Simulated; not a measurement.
The numbers below are computed, except where a source is named.
Q: Isoelectronic series with 12 electrons, each ion in its NIST ground configuration. Level of theory: scalar-relativistic Kohn-Sham, r2SCAN, spin-polarised, spherical densities, finite nucleus; meta-GGA in the generalised Kohn-Sham scheme; Fermi nuclear charge, rms radius of each element as measured or else 0.836 A^(1/3) + 0.57 fm (a radial shooting solver on a logarithmic mesh with Libxc functionals). Total energies (hartree) and mean radii <r> (bohr):

ion,configuration,E (hartree),3s,2p
Mg,[Ne] 3s2,-200.37071,3.177,0.6872
Ca8+,[Ne] 3s2,-658.33245,1.003,0.3232
Ni16+,[Ne] 3s2,-1393.74547,0.6187,0.2116
Kr24+,[Ne] 3s2,-2413.57222,0.4470,0.1570
Ru32+,[Ne] 3s2,-3728.13228,0.3486,0.1244
Te40+,[Ne] 3s2,-5351.41270,0.2842,0.1026
Nd48+,[Ne] 3s2,-7301.8572,0.2386,0.08705
Er56+,[Ne] 3s2,-9603.4619,0.2043,0.07530
Os64+,[Ne] 3s2,-12287.7981,0.1774,0.06610

Estimate the row of Po72+ ([Ne] 3s2).

A: E (hartree) -15396.4956; 3s 0.1556; 2p 0.05867.

Timing: 10 timed runs behind this took 0.12 to 0.16 s of wall time each (median 0.13 s), on one thread (processor not recorded).
